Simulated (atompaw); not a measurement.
# Logarithmic derivatives: cobalt, PAW (atompaw)

| Quantity | Value |
| --- | --- |
| Element | Co |
| Generator | atompaw 4.2.0.5 |
| Type | PAW |
| Functional | PBEsol |
| Relativity | scalar-relativistic |
| Frozen core | [Ar] |
| Valence charge | 9 |
| Reference configuration | 3d7 4s0 4p0 (charge +2) |
| Partial waves | 4s (bound, empty): rc 2.75 bohr; 4s channel at -0.75 Ry: rc 2.75 bohr; 4p (bound, empty): rc 2.75 bohr; 4p channel at 4 Ry: rc 2.75 bohr; 3d (bound): rc 1.65 bohr; 3d channel at -0.25 Ry: rc 1.65 bohr |
| Local potential | bessel scheme, radius 2.15 bohr |
| Core correction | smooth core density matched at 2.25 bohr |
| Augmentation charge | sinc compensation charge, radius 2.05 bohr; PAW radius 2.75 bohr; waves and projectors: custom polynom vanderbiltortho |

The phase is arctan(r·u′/u) with u = r·R(r), unwrapped; energies in Ry, scanned from -4 to 5 Ry. A pole is an energy at which the radial function vanishes at the test radius. The pseudo phase is shifted by a multiple of π to meet the all-electron one at the reference energy, and phase errors are pseudo minus all-electron; the curves can meet again beyond the range given. Levels narrower than the energy grid can be missing from the lists of poles.

| channel | radius (bohr) | reference energy (Ry) | poles, all-electron | poles, pseudo | unbroken range about the reference energy with phases within 0.05 rad | phase error 1 Ry above the reference energy (rad) |
| --- | --- | --- | --- | --- | --- | --- |
| s | 2.75 | -1.52 | -0.41 | -0.41, 4.24 | below 2.0 | -0.000 |
| p | 2.75 | -1.06 | 0.53 | 0.52 | the whole range | -0.002 |
| d | 2.75 | -1.99 | -1.92, 2.21 | -1.92, 2.29 | below 3.8 | +0.000 |

Phases in the d channel:

```json
{"E (Ry)": "-4.00", "all-electron": "1.362", "pseudo": "1.362"}
{"E (Ry)": "-3.76", "all-electron": "1.353", "pseudo": "1.353"}
{"E (Ry)": "-3.52", "all-electron": "1.342", "pseudo": "1.343"}
{"E (Ry)": "-3.28", "all-electron": "1.329", "pseudo": "1.330"}
{"E (Ry)": "-3.04", "all-electron": "1.313", "pseudo": "1.314"}
{"E (Ry)": "-2.80", "all-electron": "1.292", "pseudo": "1.292"}
{"E (Ry)": "-2.56", "all-electron": "1.260", "pseudo": "1.260"}
{"E (Ry)": "-2.32", "all-electron": "1.194", "pseudo": "1.194"}
{"E (Ry)": "-2.08", "all-electron": "0.693", "pseudo": "0.693"}
{"E (Ry)": "-1.84", "all-electron": "-1.709", "pseudo": "-1.709"}
{"E (Ry)": "-1.60", "all-electron": "-1.829", "pseudo": "-1.829"}
{"E (Ry)": "-1.36", "all-electron": "-1.892", "pseudo": "-1.892"}
{"E (Ry)": "-1.12", "all-electron": "-1.953", "pseudo": "-1.953"}
{"E (Ry)": "-0.88", "all-electron": "-2.029", "pseudo": "-2.028"}
{"E (Ry)": "-0.64", "all-electron": "-2.136", "pseudo": "-2.136"}
{"E (Ry)": "-0.40", "all-electron": "-2.311", "pseudo": "-2.311"}
{"E (Ry)": "-0.16", "all-electron": "-2.623", "pseudo": "-2.623"}
{"E (Ry)": "0.08", "all-electron": "-3.163", "pseudo": "-3.162"}
{"E (Ry)": "0.32", "all-electron": "-3.760", "pseudo": "-3.757"}
{"E (Ry)": "0.56", "all-electron": "-4.138", "pseudo": "-4.134"}
{"E (Ry)": "0.80", "all-electron": "-4.344", "pseudo": "-4.340"}
{"E (Ry)": "1.04", "all-electron": "-4.466", "pseudo": "-4.462"}
{"E (Ry)": "1.28", "all-electron": "-4.547", "pseudo": "-4.542"}
{"E (Ry)": "1.52", "all-electron": "-4.605", "pseudo": "-4.599"}
{"E (Ry)": "1.76", "all-electron": "-4.649", "pseudo": "-4.642"}
{"E (Ry)": "2.00", "all-electron": "-4.685", "pseudo": "-4.677"}
{"E (Ry)": "2.24", "all-electron": "-4.716", "pseudo": "-4.706"}
{"E (Ry)": "2.48", "all-electron": "-4.744", "pseudo": "-4.732"}
{"E (Ry)": "2.72", "all-electron": "-4.770", "pseudo": "-4.756"}
{"E (Ry)": "2.96", "all-electron": "-4.797", "pseudo": "-4.779"}
{"E (Ry)": "3.20", "all-electron": "-4.824", "pseudo": "-4.801"}
{"E (Ry)": "3.44", "all-electron": "-4.855", "pseudo": "-4.825"}
{"E (Ry)": "3.68", "all-electron": "-4.891", "pseudo": "-4.850"}
{"E (Ry)": "3.92", "all-electron": "-4.935", "pseudo": "-4.877"}
{"E (Ry)": "4.16", "all-electron": "-4.994", "pseudo": "-4.910"}
{"E (Ry)": "4.40", "all-electron": "-5.079", "pseudo": "-4.949"}
{"E (Ry)": "4.64", "all-electron": "-5.218", "pseudo": "-4.998"}
{"E (Ry)": "4.88", "all-electron": "-5.478", "pseudo": "-5.066"}
```

Cost: the atompaw run behind this took 1 s of wall time on one thread (processor not recorded).
